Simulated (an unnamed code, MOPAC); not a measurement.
Si22H28 rod of 4 cages, neutral singlet in the gas phase. 

Z-matrix (Å, degrees):
```
Si
H 1 1.5120
Si 1 2.3543 2 108.57
Si 3 2.3543 1 109.27 2 -179.92
H 4 1.5120 3 108.58 1 179.92
Si 1 2.3545 2 109.67 3 119.33
H 6 1.5120 1 109.67 2 61.69
Si 6 2.3543 7 108.58 1 -119.33
Si 8 2.3543 6 109.27 7 -179.92
H 9 1.5120 8 108.57 6 179.92
Si 8 2.3548 6 109.32 7 -60.33
H 11 1.5095 8 109.24 6 61.04
H 11 1.5095 12 108.36 8 -118.93
Si 3 2.3548 4 109.32 5 60.33
H 14 1.5095 3 109.24 4 -61.03
H 14 1.5095 15 108.36 3 118.93
Si 1 2.3551 2 109.63 3 -119.69
H 17 1.5119 1 109.16 2 -61.70
Si 9 2.3551 10 109.63 8 119.69
H 19 1.5119 9 109.16 10 61.70
Si 6 2.3551 7 109.63 8 -119.69
H 21 1.5119 6 109.16 7 -61.70
Si 4 2.3551 5 109.63 3 119.69
H 23 1.5119 4 109.16 5 61.69
Si 3 2.3552 4 109.56 5 -60.05
H 25 1.5096 3 109.28 4 179.32
H 25 1.5096 26 108.42 3 119.03
Si 8 2.3552 6 109.56 7 60.05
H 28 1.5096 8 109.28 6 -179.32
H 28 1.5096 29 108.42 8 -119.03
Si 28 2.3553 29 110.12 30 -120.53
H 31 1.5124 28 110.17 29 59.76
Si 25 2.3553 26 110.12 27 120.53
H 33 1.5124 25 110.17 26 -59.76
Si 21 2.3555 22 110.21 33 120.39
H 35 1.5092 21 109.89 22 -58.99
H 35 1.5092 36 108.33 21 -119.96
Si 17 2.3555 18 110.21 31 120.39
H 38 1.5092 17 109.89 18 -59.00
H 38 1.5092 39 108.33 17 -119.96
Si 23 2.3555 24 110.21 31 -120.39
H 41 1.5092 23 109.88 24 59.00
H 41 1.5092 42 108.33 23 119.96
Si 19 2.3555 20 110.21 33 -120.39
H 44 1.5092 19 109.88 20 59.00
H 44 1.5092 45 108.33 19 119.96
Si 11 2.3562 12 109.97 13 -120.24
H 47 1.5120 11 109.64 12 59.63
Si 14 2.3562 15 109.97 16 120.24
H 49 1.5120 14 109.64 15 -59.63
```
Charge 0, spin multiplicity 1.

All levels are single points at this geometry (PBE-D3(BJ)/def2-SVP); Pople sets use spherical d functions. Orbital energies aren't observables, and empty levels follow the basis.

PBE0-D3(BJ)/def2-SVP in the unnamed code gives gap (eV) = 5.30.

### Question
Estimate the gap (eV) from each of these levels: PBE-D3(BJ)/def2-SVP in the unnamed code; AM1 in MOPAC; PM3 in MOPAC; PM6 in MOPAC; PM7 in MOPAC.

### Answer

```tsv
level	gap (eV)
PBE-D3(BJ)/def2-SVP in the unnamed code	3.75
AM1 in MOPAC	7.79
PM3 in MOPAC	5.55
PM6 in MOPAC	6.14
PM7 in MOPAC	8.57
```
